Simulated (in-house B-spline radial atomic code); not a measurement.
Configurations of At, with energies counted from [Xe] 4f14 5d10 6s2 (6p1/2)2 (6p3/2)3. Computed with an all-electron radial atomic-structure program (B-spline basis): Dirac-Hartree-Fock, average of each configuration as written, Fermi nucleus of rms radius 5.53912 fm. Energies include first-order Breit, QED and recoil terms.

Occupations are held fixed; configurations that lie above the ionisation limit could autoionise.

```json
{"configuration": "[Xe] (4f5/2)5 (4f7/2)8 5d10 6s2 (6p1/2)2 (6p3/2)3 (8f7/2)1", "E - E(ref) (eV)": "212.63", "highest orbital": "8f7/2", "its <r> (bohr)": "67.34"}
{"configuration": "[Xe] (4f5/2)5 (4f7/2)8 5d10 (5g9/2)1 6s2 (6p1/2)1 (6p3/2)4", "E - E(ref) (eV)": "216.11", "highest orbital": "5g9/2", "its <r> (bohr)": "27.5"}
{"configuration": "[Kr] (4d3/2)4 (4d5/2)5 4f14 5s2 5p6 5d10 6s2 (6p1/2)1 (6p3/2)4 (6f5/2)1", "E - E(ref) (eV)": "514.23", "highest orbital": "6f5/2", "its <r> (bohr)": "31.41"}
```

Question: Order these further configurations by energy, lowest first.
A. [Xe] 4f14 5d10 6s2 (6p1/2)1 (6p3/2)4
B. [Xe] 4f14 (5d3/2)3 (5d5/2)6 6s2 (6p1/2)2 (6p3/2)3 8s1
C. [Xe] 4f14 5d10 6s2 (6p1/2)1 (6p3/2)3 (6g7/2)1

Answer: A (2.9353 eV), C (11.421 eV), B (46.516 eV).

Time and hardware: 7 timed runs behind this needed 1.6 to 8.6 s of wall time each (median 5.5 s), on one thread (processor not recorded).
